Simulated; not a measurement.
Cost and result for the atomization energy of C2H6BClGe, SMILES `C[B]1[CH2][GeH]1[Cl]` (11 atoms, 11 bonds).

```xyz
11

C    -0.574   -1.605    0.514
B    -0.447   -0.202   -0.134
C    -0.698    1.199    0.203
Ge    1.070    0.655   -1.098
Cl    3.068    0.354   -0.321
H    -1.162   -1.574    1.436
H     0.401   -2.049    0.731
H    -1.078   -2.290   -0.176
H    -0.960    1.504    1.217
H    -0.778    2.029   -0.498
H     1.159    1.979   -1.873
```

Charge 0, multiplicity 1. Correlated methods include outer-core shells of Ge, which these sets cover unevenly. Scalar relativity is left out up to krypton. Geometry: relaxed with PBE0-D4/def2-TZVP. Program: an electronic-structure code. All runs use 4 threads of an Arm Neoverse V2 on a shared host. Times are those of one run each, without the atoms' runs, and a repeat can differ threefold. Electronic energies, without spin–orbit coupling; frozen cores. CCSD(T)/CBS adds CCSD(T) − MP2 in def2-TZVPP to the MP2 limit, and its time is that of the two runs behind it. T1 = 0.012. With those shells the extrapolation isn't a true limit. B3LYP takes the VWN-RPA correlation (the form of Gaussian; ORCA's B3LYP/G). HSE06 is the plane-wave form, built on full-range PBE exchange.

CCSD(T)/CBS is a level of theory with its own doubt, some kJ/mol a heavy atom from the limit and from the frozen cores, so smaller differences don't rank the functionals.

| level | functions | atomization (kcal/mol) | difference from CCSD(T)/CBS | per bond |
| --- | --- | --- | --- | --- |
| B2PLYP/def2-TZVPP | 267 | 925.3 | -8.6 | -0.8 |
| BLYP-D4/def2-TZVPP | 267 | 930.6 | -3.3 | -0.3 |
| MP2/def2-QZVPP | 510 | 940.0 | 6.1 | 0.5 |
| B3LYP-D4/def2-TZVPP (with forces) | 267 | 934.3 | 0.4 | 0.0 |
| CCSD(T)/def2-TZVPP | 267 | 913.6 | -20.3 | -1.8 |
| HSE06-D4/def2-TZVPP | 267 | 944.3 | 10.4 | 0.9 |
| r2SCAN-D4/def2-TZVPP (with forces) | 267 | 945.7 | 11.8 | 1.1 |
| revPBE-D4/def2-TZVPP | 267 | 934.1 | 0.2 | 0.0 |
| LDA (SPW92)/def2-TZVPP | 267 | 1070.9 | 137.0 | 12.5 |
| CCSD(T)/def2-SVP | 122 | 886.0 | -47.9 | -4.4 |
| CCSD(T)/CBS(def2) | – | 933.9 | 0.0 | 0.0 |
| PBE0-D4/def2-TZVPP | 267 | 943.6 | 9.7 | 0.9 |
| BHLYP-D4/def2-TZVPP | 267 | 911.6 | -22.3 | -2.0 |

Task: Order the runs by time, with rough figures. (Best estimate.)

Result: Computed: LDA (SPW92)/def2-TZVPP 1.6 s; revPBE-D4/def2-TZVPP 2.7 s; BLYP-D4/def2-TZVPP 2.7 s; PBE0-D4/def2-TZVPP 4.5 s; BHLYP-D4/def2-TZVPP 4.7 s; HSE06-D4/def2-TZVPP 4.8 s; r2SCAN-D4/def2-TZVPP (with forces) 7 s; B3LYP-D4/def2-TZVPP (with forces) 7 s; B2PLYP/def2-TZVPP 8 s; CCSD(T)/def2-SVP 11 s; MP2/def2-QZVPP 34 s; CCSD(T)/def2-TZVPP 5 min; CCSD(T)/CBS(def2) 5.6 min.

At CCSD(T), def2-SVP lies −47.9 kcal/mol from the extrapolated value and def2-TZVPP −20.3 kcal/mol: correlation converges slowly with the basis, and small sets miss more of it in the bonded molecule than in its fragments. In def2-TZVPP, CCSD(T) changes the Hartree–Fock value by +219.6 kcal/mol (the triples alone add +15.7 kcal/mol) and MP2 changes it by +234.3 kcal/mol; breaking electron pairs costs correlation energy, which Hartree–Fock lacks. From PBE to PBE0 (25 % exact exchange), in def2-TZVPP and without D4, the atomization energy moves by −12.7 kcal/mol: exact exchange takes away binding that semilocal exchange gives to molecules.

For some Ge, Se and Sn compounds the MP2-based and the directly extrapolated limit differ by 10 to 25 kJ/mol.
